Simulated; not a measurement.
Task: Coulomb parameter of the 5f shell of the americium ion Am2+ in the model configuration [Rn] 5f5 7p2, as a second difference U = [E(n + 0.5) + E(n - 0.5) - 2 E(n)] / (0.5)^2 with all orbitals relaxed. "Bare": the charge of the atom changes with n. "Screened": the 7p shell takes up the change at fixed total charge, which measures U(5f,5f) + U(7p,7p) - 2 U(5f,7p). Method: scalar-relativistic Kohn-Sham, BLYP, spin-unpolarised, spherical densities, point nucleus; computed with a radial shooting solver on a logarithmic mesh with Libxc functionals. Estimate both.

Result: U(bare) = 14.021 eV, U(screened by 7p) = 5.791 eV, against the Slater integral F0(5f,5f) = 20.673 eV with frozen orbitals.

Cost: 5 timed runs behind this took 0.14 to 0.15 s of wall time each (median 0.15 s), on one thread (processor not recorded).
